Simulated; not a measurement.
C6F6 (`Fc1c(F)c(F)c(F)c(F)c1F`). The species carries charge 0 and has multiplicity 1.

```tsv
atom	x (Å)	y (Å)	z (Å)
F1	-1.020	-2.241	-1.126
C2	-0.522	-1.147	-0.576
C3	-0.623	-0.951	0.792
F4	-1.217	-1.859	1.547
C5	-0.101	0.195	1.368
F6	-0.197	0.382	2.673
C7	0.522	1.147	0.576
F8	1.020	2.241	1.127
C9	0.623	0.951	-0.792
F10	1.217	1.859	-1.547
C11	0.101	-0.195	-1.368
F12	0.198	-0.382	-2.673
```

(1) Give the diagnostics of a CCSD(T)/def2-TZVPP run (frozen core). (Best estimate.)

Results:

(1) The calculation gave: T1 = 0.0125, largest single amplitude 0.031, largest double 0.078, (T) share of the correlation energy 3.9 %, 9 CCSD cycles. The RHF solution is unstable towards an unrestricted one. T1 lies under the customary mark of 0.02 for closed shells.
